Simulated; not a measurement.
Reaction (cleavage of the Si–B bond): `C[SiH2]B(N)Cl` + ethanol → `CCO[SiH2]C` + `NBCl`

Isolated molecules relaxed with PBE0-D4/def2-TZVP; ΔE leaves out vibrations. CCSD(T)/CBS is the MP2 limit (def2-TZVPP, def2-QZVPP) plus CCSD(T) − MP2 in def2-TZVPP, frozen cores. DFT in def2-TZVPP. One conformer a species, not always the lowest.

`C[SiH2]B(N)Cl`:

Z-matrix (Å, degrees):
```
C
Si 1 1.876
H 1 1.092 2 110.0
H 1 1.092 2 110.9 3 119.4
H 1 1.092 2 111.2 3 -120.1
B 2 2.019 1 111.6 3 -56.8
H 2 1.496 1 110.1 3 -179.0
H 2 1.492 1 109.6 3 63.8
Cl 6 1.782 2 118.5 1 49.1
N 6 1.385 2 123.9 1 -130.9
H 10 1.006 6 122.2 2 0.4
H 10 1.008 6 123.2 2 -179.3
```

`CCO`:

```xyz
9

C     0.764    0.054   -0.497
C    -0.248   -0.143    0.611
O    -1.468    0.527    0.366
H     1.710   -0.436   -0.251
H     0.956    1.117   -0.658
H     0.406   -0.375   -1.438
H     0.131    0.273    1.547
H    -0.419   -1.215    0.781
H    -1.831    0.197   -0.460
```

`CCO[SiH2]C`:

Cartesian coordinates in Å:
```
C -0.146 -2.067 1.514
C 0.683 -1.140 0.661
O -0.147 -0.134 0.117
Si 0.426 1.067 -0.851
C -1.012 2.142 -1.317
H 0.479 -2.854 1.943
H -0.618 -1.516 2.330
H -0.932 -2.535 0.917
H 1.168 -1.703 -0.149
H 1.481 -0.683 1.263
H 1.471 1.847 -0.124
H 1.075 0.477 -2.060
H -1.478 2.573 -0.428
H -1.768 1.566 -1.855
H -0.683 2.961 -1.962
```

`NBCl`:

```xyz
6

N    -0.173   -0.745    0.007
B     0.286    0.559    0.018
Cl   -0.853    1.891   -0.211
H     0.442   -1.530    0.133
H    -1.141   -0.987   -0.126
H     1.439    0.812    0.178
```

```csv
level,ΔE (kJ/mol)
PBE-D4,-94.6
r2SCAN0-D4,-114.6
PBE,-96.1
HF/def2-SVP,-125.5
```

Question: What does CCSD(T)/CBS give? (Estimate.)

Answer: the program gave: -114.1 kJ/mol. The listed levels differ from it by 19.5, -0.5, 18.0, -11.4 kJ/mol.

Largest T1 diagnostic among the species: 0.012.

From PBE to PBE0 (25 % exact exchange), in def2-TZVPP and without D4, ΔE moves by −6.6 kJ/mol. At CCSD(T), def2-SVP lies +8.3 kJ/mol from the extrapolated value and def2-TZVPP −0.2 kJ/mol. Leaving LDA and LC-ωPBE aside and taking each functional with its dispersion term where it has one, the values, not all of them listed here, spread over 29.8 kJ/mol, from BHLYP-D4 to PBE-D4.

CCSD(T)/CBS has its own doubt, a few kJ/mol and more with outer-core shells, so smaller differences from it don't rank the levels.

Wall-clock times of runs on species here (6 to 15 atoms): PBE-D4/def2-TZVPP single point (4 runs), 2.1 to 2.8 s each; PBE0-D4/def2-TZVPP single point (4 runs), 2.2 to 3.3 s each; CCSD(T)/def2-SVP single point (4 runs), 2 to 7.5 s each; r2SCAN0-D4/def2-TZVPP single point (4 runs), 3.4 to 5.5 s each; PBE0-D4/def2-TZVP relaxation (4 runs), 14 to 29 s each; PBE0-D4/def2-TZVP vibrational analysis (4 runs), 63 s to 3.4 min each. They ran on 2 to 4 threads of AMD EPYC 7B13 or Intel Xeon at 2.8 GHz (where recorded). Some hosts were shared, so the times are rough. The program was a development build.
